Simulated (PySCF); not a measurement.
A species of formula C4H13NSi2 has this rotational fingerprint, computed with PBE0/pcSseg-1 in PySCF (dipole) on a GFN2-xTB geometry, gas phase:

```
Rotational constants : A = 2002, B = 1258, C = 1022 MHz
Dipole components    : |μa| = 1.16 D, |μb| = 1.10 D, |μc| = 0.02 D
Inertial defect      : -159.51 u·Å²
κ                    : -0.52
```

Task: Which candidate fits, each taken in the one conformer that was computed?
A. `[CH3:1][NH:2][Si:3]1([CH3:4])[CH2:5][SiH2:6][CH2:7]1` with C1–N2–Si3–C4 176°
B. `[CH2:1]=[CH:2][N:3]([CH2:4][CH3:5])[SiH2:6][SiH3:7]` with C1–C2–N3–C4 -170°, C2–N3–C4–C5 83°, C2–N3–Si6–Si7 -62°
C. `[SiH3:1][NH:2][SiH2:3][CH:4]1[CH2:5][CH2:6][CH2:7]1` with Si1–N2–Si3–C4 -37°, N2–Si3–C4–C5 77°, Si3–C4–C5–C6 104°, C4–C5–C6–C7 12°, C5–C6–C7–C4 -12°, Si3–C4–C7–C6 -105°
D. `[NH2:1][Si@@H:2]1[CH2:3][CH2:4][C@@H:5]1[CH2:6][SiH3:7]` with H–N1–Si2–C3 178° and 39°, C4–C5–C6–Si7 180°
E. `[CH2:1]=[CH:2][CH2:3][CH2:4][SiH2:5][NH:6][SiH3:7]` with C1–C2–C3–C4 -119°, C2–C3–C4–Si5 180°, C3–C4–Si5–N6 180°, C4–Si5–N6–Si7 -175°
F. `[CH3:1][CH2:2][Si@@H:3]1[CH2:4][CH2:5][Si@H:6]1[NH2:7]` with C1–C2–Si3–C4 168°, C5–Si6–N7–H 173° and -50°, C2–Si3–C4–C5 -132°, Si3–C4–C5–Si6 15°, C4–C5–Si6–N7 -126°, C2–Si3–Si6–C5 120°

Result: B. It is C=CN(CC)[SiH2][SiH3], an asymmetric top, point group C1. The candidates at the same level (rigid rotor, commonest isotopes):

| SMILES | A (MHz) | B (MHz) | C (MHz) | μa (D) | μb (D) | μc (D) | Δ (u·Å²) | point group | rotor |
| --- | --- | --- | --- | --- | --- | --- | --- | --- | --- |
| N[Si@@H]1CC[C@@H]1C[SiH3] | 2600 | 1147 | 898.1 | 0.23 | 0.05 | 0.92 | -72.18 | C1 | asymmetric top |
| CC[Si@@H]1CC[Si@H]1N | 2601 | 1123 | 882.0 | 0.52 | 0.83 | 0.42 | -71.28 | C1 | asymmetric top |
| C=CCC[SiH2]N[SiH3] | 8875 | 491.8 | 482.4 | 0.34 | 0.98 | 0.01 | -36.96 | C1 | near-prolate asymmetric top |
| C=CN(CC)[SiH2][SiH3] | 2002 | 1258 | 1022 | 1.16 | 1.10 | 0.02 | -159.51 | C1 | asymmetric top |
| CN[Si]1(C)C[SiH2]C1 | 2185 | 1413 | 1086 | 1.33 | 0.00 | 0.52 | -123.73 | – | asymmetric top |
| [SiH3]N[SiH2]C1CCC1 | 3243 | 1012 | 840.7 | 0.02 | 0.07 | 0.11 | -54.02 | C1 | asymmetric top |

`CN[Si]1(C)C[SiH2]C1` has B 12 % too high; `C=CCC[SiH2]N[SiH3]` has A 343 % too high; `[SiH3]N[SiH2]C1CCC1` has A 62 % too high; `CC[Si@@H]1CC[Si@H]1N` has A 30 % too high; `N[Si@@H]1CC[C@@H]1C[SiH3]` has A 30 % too high. No structure here is proved a minimum.

Time and hardware: 6 timed runs behind this (PBE0/pcSseg-1 NMR shielding; inputs of 20 atoms) needed 34 to 93 s of wall time each (median 61 s), on one thread of various Arm Neoverse and Intel Xeon processors. The hosts were shared, so the times are rough.
